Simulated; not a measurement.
One start relaxed at several levels (unnamed code in def2-TZVPD with def2 ECPs; the program runs unrestricted): [RuCl4]−, multiplicity 4.

```xyz
5

Ru    -0.0140     0.0143     0.0113
Cl    -0.0407     0.0113     2.4409
Cl     2.3601    -0.0914    -0.7647
Cl    -1.1481     2.0299    -0.8624
Cl    -1.1573    -1.9641    -0.8250
```
Charge -1, spin multiplicity 4.

Bonds are judged by distance (1.2 times the sum of covalent radii, 1.32 for bridging hydrogen, 1.5 where pieces are held stiffly; atoms across a flat four-ring of two O, N, S or halogen bridges, and doubly bridged s-block atoms, are not joined).

The multiplicity alone is fixed; the levels may sit in different spatial states.

```tsv
level	first stationary point	lowering from it (kcal/mol)	final structure	point group	Cl–Ru bonds (Å)	lowest mode (cm⁻¹)	rough cost (core-s, shared machine)
r2SCAN	very flat minimum (lowest mode 8 cm⁻¹; its symmetry is not resolved)	0.0	same bonds, square planar	D4h	2.288	8	2000
B3LYP (VWN5)	very flat minimum (lowest mode 17 cm⁻¹; its symmetry is not resolved)	0.0	same bonds, four-coordinate with largest angles of 171° and 171°	D2d	2.310 to 2.311	17	2000
PBE0	very flat minimum (lowest mode 10 cm⁻¹; its symmetry is not resolved)	0.0	same bonds, square planar	D2d	2.283 to 2.284	10	2000
```

No other multiplicity that converged ends lower. At the end point <S²> = 3.77. Spin–orbit coupling is left out, which matters for heavy atoms.
